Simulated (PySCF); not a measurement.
# Finite-field polarisability of In⁺ (indium, charge +1)

[Kr] 4d10 5s2, closed-shell 1S. Computed with PySCF 2.14 in aug-cc-pwCVDZ-PP with ECP28MDF (6s5p4d1f, 48 functions), with a scalar-relativistic core potential. Frozen: 4s2 4p6 4d10. Energy changes in a uniform field (μhartree):

```
axis  F (au)        HF       MP2      CCSD   CCSD(T)
   x  0.0026   -99.592   -95.149   -92.930   -92.930
   x  0.0052  -398.457  -380.684  -371.804  -371.804
```

**Question.** Derive α along x at CCSD(T) from the two fields.

**Answer.** With ΔE = −αF²/2 − γF⁴/24, α = −(16 ΔE(F) − ΔE(2F))/(6F²) = 27.49 bohr³.

**Question.** And the mean polarisability at each level?

**Answer.** HF 29.46, MP2 28.15, CCSD 27.49, CCSD(T) 27.49 bohr³.

A double-zeta set is small for polarisabilities.
